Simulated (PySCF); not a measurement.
# Solvent effects on NMR parameters

Geometry (Å), atoms numbered from 1 in this order:
```xyz
16

C    -1.468   -1.254   -0.374
C    -0.631   -0.137    0.218
C    -1.330    1.211    0.160
O     0.590   -0.083   -0.495
Si    2.058    0.434    0.075
O     3.257   -0.527   -0.539
H    -1.683   -1.045   -1.433
H    -2.422   -1.360    0.164
H    -0.927   -2.210   -0.318
H    -0.420   -0.377    1.280
H    -0.712    1.996    0.623
H    -1.514    1.495   -0.888
H    -2.294    1.181    0.689
H     2.398    1.802   -0.391
H     1.983    0.379    1.572
H     3.146   -1.475   -0.419
```

GIAO PBE0/pcSseg-1 in PySCF 2.14 on one PBE0-D3(BJ)/def2-SVP conformer, non-relativistic, equivalent nuclei averaged. Solvents enter as an IEF-PCM continuum (acetone with ε = 20.5, dimethylsulfoxide with ε = 46.8) around the gas-phase geometry. Shifts are referred to TMS computed in the same medium.

Gas phase, δ in ppm: C2 69.1, C1/C3 27.6, Si5 -22.6, H14/H15 4.84, H10 3.86, H16 1.48, H7/H8/H9/H11/H12/H13 1.16. Dipole moment 2.24 D.

Q: How does each δ change in the continuum?

A: 
```
               atoms                          environment  Δδ, acetone  Δδ, dimethylsulfoxide
                  C2                   sp3 CH bonded to O         +1.2                   +1.3
               C1/C3                        methyl carbon         +0.4                   +0.4
                 Si5           silicon bonded to 2 O, 2 H         +0.2                   +0.2
             H14/H15  hydrogen on a silicon bonded to 2 O        -0.04                  -0.05
                 H10    hydrogen on an sp3 CH bonded to O        +0.16                  +0.17
                 H16   hydrogen on an oxygen bonded to Si        +0.94                  +0.98
H7/H8/H9/H11/H12/H13          hydrogen on a methyl carbon        +0.03                  +0.03
```

Changes are relative to the gas phase. The dipole moment becomes 2.79 D in acetone, 2.82 D in dimethylsulfoxide.

Q: Which of the listed nuclei move most (in ppm), and what does the model miss? (N and O are left out, as their reference compounds move with the solvent too.)

A: C2 (sp3 CH bonded to O, +1.3 ppm) in dimethylsulfoxide. A continuum only polarises the solute; specific hydrogen bonds, the anisotropy of aromatic solvents and changes of geometry or conformer are outside it.

Run times: 3 timed runs behind this (PBE0/pcSseg-1 NMR shielding; inputs of 16 atoms) needed 15 to 40 s of wall time each, on one thread of Arm Neoverse N1 (where recorded). Some hosts were shared, so the times are rough.
